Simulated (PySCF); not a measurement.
C3H8N2Si.
Structure used (GFN2-xTB), in Å, numbered top down from 1:
```
atom  x, y, z in Å
C1    -2.7809    0.0835    0.1946
N2    -1.4645   -0.2167   -0.2674
C3    -0.5719    0.6692   -0.3005
Si4    1.1647    0.2165   -0.8835
C5     2.2222   -0.0189    0.6941
N6     3.2565    0.5975    1.0574
H7    -3.4848   -0.1667   -0.6006
H8    -2.9991   -0.5661    1.0439
H9    -2.9164    1.1341    0.4910
H10   -0.7857    1.7033    0.0258
H11    1.7234    1.3424   -1.6458
H12    1.1630   -1.0309   -1.6391
H13    1.8995   -0.7959    1.3886
H14    3.5734    1.3284    0.4195
```

Computed at PBE0/pcSseg-1 (PySCF, non-relativistic), with Q(14N) = 0.02044 b: N2, 14N (I = 1): χzz = -5.875 MHz, η = 0.476; N6, 14N (I = 1): χzz = -5.299 MHz, η = 0.553.

(1) Where would the pure quadrupole (NQR) lines of 14N at N2 fall for the rigid, isolated species?

(2) Find the zero-field quadrupole resonance frequencies of 14N at N6.

Results:

(1) From ν± = (3/4)|χ|(1 ± η/3) and ν0 = |χ|η/2: ν+ 5.105 MHz, ν− 3.707 MHz, ν0 1.398 MHz (C=N nitrogen).

(2) From ν± = (3/4)|χ|(1 ± η/3) and ν0 = |χ|η/2: ν+ 4.706 MHz, ν− 3.242 MHz, ν0 1.464 MHz (C=N nitrogen).

In a crystal, neighbours and librations shift these lines. GFN2-xTB bond lengths can be off by several hundredths of an ångström, more for odd bonds, and the gradients follow them. The small basis limits the accuracy of the gradients.

One conformer stands for the species.

Time and hardware: the PBE0/pcSseg-1 NMR shielding run behind this (14 atoms in its input) took 14 s (wall time) on one thread of Arm Neoverse V1, with a peak memory of 0.7 GiB. The host was shared, so the time is rough.
